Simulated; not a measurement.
The numbers below are computed, except where a source is named.
Species: Cd4+. Configuration: [Kr] 4d6 5d2 (not the ground configuration). Level of theory: scalar-relativistic Kohn-Sham, BLYP, spin-polarised, spherical densities, point nucleus; open shells are filled with parallel spins first (spin-orbit coupling, left out, can overturn this in heavy ions) (a radial shooting solver on a logarithmic mesh with Libxc functionals).

Local quantities along the radius. ELF = 1/(1 + alpha^2) is the electron localisation function; alpha = (tau - tau_W)/tau_unif compares the Pauli kinetic energy density with that of the uniform gas (summed over spins); r v_xc is r times the local exchange-correlation potential of spin up (hartree bohr); -r V(r) is the screened charge that the Kohn-Sham potential of spin up presents (atomic units). tau is taken from the large components.

r (bohr),ELF,alpha,r v_xc,-r V(r)
0.002865,0.999,0.02559,-0.1621,47.37
0.003821,0.999,0.02867,-0.1946,47.14
0.005097,0.999,0.03381,-0.2348,46.84
0.006798,0.998,0.04254,-0.2826,46.44
0.009067,0.997,0.05809,-0.3370,45.91
0.01209,0.992,0.08799,-0.3950,45.23
0.01613,0.978,0.1515,-0.4510,44.36
0.02151,0.917,0.3006,-0.4975,43.26
0.02869,0.698,0.6580,-0.5286,41.89
0.03827,0.382,1.272,-0.5495,40.20
0.05104,0.336,1.405,-0.5976,38.16
0.06808,0.575,0.8597,-0.7307,35.79
0.0908,0.755,0.5701,-0.8551,33.03
0.1201,0.668,0.7057,-0.8965,29.98
0.1602,0.345,1.379,-0.8793,26.53
0.2137,0.419,1.177,-0.9850,22.93
0.285,0.732,0.6047,-1.175,19.33
0.3802,0.719,0.6249,-1.151,15.93
0.5071,0.258,1.698,-0.9661,12.92
0.6763,0.387,1.260,-1.058,10.43
0.902,0.781,0.5300,-1.253,8.383
1.203,0.677,0.6907,-1.138,6.804
1.605,0.191,2.057,-0.8589,5.778
2.14,0.058,4.047,-0.7024,5.188
2.854,0.195,2.032,-0.8043,4.989
3.807,0.132,2.566,-0.6309,4.669
5.078,0.018,7.353,-0.4020,4.405
6.773,0.000,51.30,-0.2400,4.240

On this mesh the ELF has minima near r = 0.044, 0.19, 0.59, 2.1 bohr, which separate the shells, and maxima near 0.091 (0.75), 0.33 (0.77), 0.90 (0.78), 2.9 (0.19).

Timing: the calculation behind this took 0.24 s (wall time) on one thread (processor not recorded).
